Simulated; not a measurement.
Species: Hs+. Configuration: [Rn] 5f14 6d5 7s1 7f1 (not the ground configuration).

Method: Dirac Kohn-Sham, PBE, spin-unpolarised, spherical densities, finite nucleus; open shells are shared between the two j in proportion to 2j + 1; Fermi nuclear charge, rms radius 5.97 fm (estimated from 0.836 A^(1/3) + 0.57 fm); computed with a radial shooting solver on a logarithmic mesh with Libxc functionals.

Energy parts (eV):
| part | energy |
|---|---|
| total | -1166286.86 |
| kinetic | 1601213.63 |
| electron-nucleus | -3169354.16 |
| Hartree | 419600.85 |
| exchange-correlation | -17747.17 |

Orbitals (lengths in bohr, moments of r in powers of bohr):
[
 {"orbital": "1s1/2", "occ.": "2", "eigenvalue (eV)": "-173489.8", "<r^4>": "7.873e-08", "<r>": "0.01052", "small-component weight": "1.88e-01"},
 {"orbital": "2s1/2", "occ.": "2", "eigenvalue (eV)": "-34638.88", "<r^4>": "9.692e-06", "<r>": "0.04319", "small-component weight": "4.59e-02"},
 {"orbital": "2p1/2", "occ.": "2", "eigenvalue (eV)": "-33690.10", "<r^4>": "5.157e-06", "<r>": "0.03386", "small-component weight": "4.64e-02"},
 {"orbital": "2p3/2", "occ.": "4", "eigenvalue (eV)": "-24858.15", "<r^4>": "0.00001385", "<r>": "0.04655", "small-component weight": "3.59e-02"},
 {"orbital": "3s1/2", "occ.": "2", "eigenvalue (eV)": "-9189.816", "<r^4>": "0.0003470", "<r>": "0.1139", "small-component weight": "1.61e-02"},
 {"orbital": "3p1/2", "occ.": "2", "eigenvalue (eV)": "-8731.089", "<r^4>": "0.0002824", "<r>": "0.1056", "small-component weight": "1.61e-02"},
 {"orbital": "3p3/2", "occ.": "4", "eigenvalue (eV)": "-6613.895", "<r^4>": "0.0005761", "<r>": "0.1282", "small-component weight": "1.30e-02"},
 {"orbital": "3d3/2", "occ.": "4", "eigenvalue (eV)": "-5894.059", "<r^4>": "0.0003495", "<r>": "0.1095", "small-component weight": "1.29e-02"},
 {"orbital": "3d5/2", "occ.": "6", "eigenvalue (eV)": "-5515.780", "<r^4>": "0.0004208", "<r>": "0.1158", "small-component weight": "1.22e-02"},
 {"orbital": "4s1/2", "occ.": "2", "eigenvalue (eV)": "-2575.300", "<r^4>": "0.006579", "<r>": "0.2447", "small-component weight": "6.19e-03"},
 {"orbital": "4p1/2", "occ.": "2", "eigenvalue (eV)": "-2353.845", "<r^4>": "0.006393", "<r>": "0.2404", "small-component weight": "6.11e-03"},
 {"orbital": "4p3/2", "occ.": "4", "eigenvalue (eV)": "-1759.782", "<r^4>": "0.01185", "<r>": "0.2822", "small-component weight": "4.91e-03"},
 {"orbital": "4d3/2", "occ.": "4", "eigenvalue (eV)": "-1413.713", "<r^4>": "0.01140", "<r>": "0.2741", "small-component weight": "4.69e-03"},
 {"orbital": "4d5/2", "occ.": "6", "eigenvalue (eV)": "-1314.098", "<r^4>": "0.01329", "<r>": "0.2855", "small-component weight": "4.43e-03"},
 {"orbital": "4f5/2", "occ.": "6", "eigenvalue (eV)": "-858.8889", "<r^4>": "0.01128", "<r>": "0.2655", "small-component weight": "4.08e-03"},
 {"orbital": "4f7/2", "occ.": "8", "eigenvalue (eV)": "-830.0504", "<r^4>": "0.01212", "<r>": "0.2708", "small-component weight": "3.97e-03"},
 {"orbital": "5s1/2", "occ.": "2", "eigenvalue (eV)": "-650.0122", "<r^4>": "0.09906", "<r>": "0.4883", "small-component weight": "2.28e-03"},
 {"orbital": "5p1/2", "occ.": "2", "eigenvalue (eV)": "-553.3860", "<r^4>": "0.1099", "<r>": "0.4981", "small-component weight": "2.17e-03"},
 {"orbital": "5p3/2", "occ.": "4", "eigenvalue (eV)": "-388.8337", "<r^4>": "0.2050", "<r>": "0.5824", "small-component weight": "1.69e-03"},
 {"orbital": "5d3/2", "occ.": "4", "eigenvalue (eV)": "-247.8461", "<r^4>": "0.2852", "<r>": "0.6225", "small-component weight": "1.46e-03"},
 {"orbital": "5d5/2", "occ.": "6", "eigenvalue (eV)": "-224.0928", "<r^4>": "0.3374", "<r>": "0.6490", "small-component weight": "1.36e-03"},
 {"orbital": "5f5/2", "occ.": "6", "eigenvalue (eV)": "-61.5762", "<r^4>": "0.9605", "<r>": "0.7926", "small-component weight": "9.13e-04"},
 {"orbital": "5f7/2", "occ.": "8", "eigenvalue (eV)": "-57.0823", "<r^4>": "1.075", "<r>": "0.8131", "small-component weight": "8.73e-04"},
 {"orbital": "6s1/2", "occ.": "2", "eigenvalue (eV)": "-120.4584", "<r^4>": "1.964", "<r>": "1.028", "small-component weight": "6.24e-04"},
 {"orbital": "6p1/2", "occ.": "2", "eigenvalue (eV)": "-87.9346", "<r^4>": "2.778", "<r>": "1.111", "small-component weight": "5.32e-04"},
 {"orbital": "6p3/2", "occ.": "4", "eigenvalue (eV)": "-57.2848", "<r^4>": "6.238", "<r>": "1.355", "small-component weight": "3.59e-04"},
 {"orbital": "6d3/2", "occ.": "2", "eigenvalue (eV)": "-21.7812", "<r^4>": "24.41", "<r>": "1.829", "small-component weight": "1.90e-04"},
 {"orbital": "6d5/2", "occ.": "3", "eigenvalue (eV)": "-19.5169", "<r^4>": "31.60", "<r>": "1.948", "small-component weight": "1.67e-04"},
 {"orbital": "7s1/2", "occ.": "1", "eigenvalue (eV)": "-21.2095", "<r^4>": "72.27", "<r>": "2.511", "small-component weight": "1.04e-04"},
 {"orbital": "7f5/2", "occ.": "0.428571", "eigenvalue (eV)": "-1.8838", "<r^4>": "63200", "<r>": "13.58", "small-component weight": "4.70e-06"},
 {"orbital": "7f7/2", "occ.": "0.571429", "eigenvalue (eV)": "-1.8771", "<r^4>": "63640", "<r>": "13.59", "small-component weight": "4.71e-06"}
]

The highest occupied level is 7f7/2 at -1.877 eV. The density falls to 0.001 e/bohr^3 at r = 4.13 bohr. Summed over all electrons, <r^2> = 274.6 bohr^2, which gives a Langevin (diamagnetic) susceptibility term of -217 x 10^-6 cm^3/mol.

The run behind this took 0.23 s of wall time on one thread (processor not recorded).
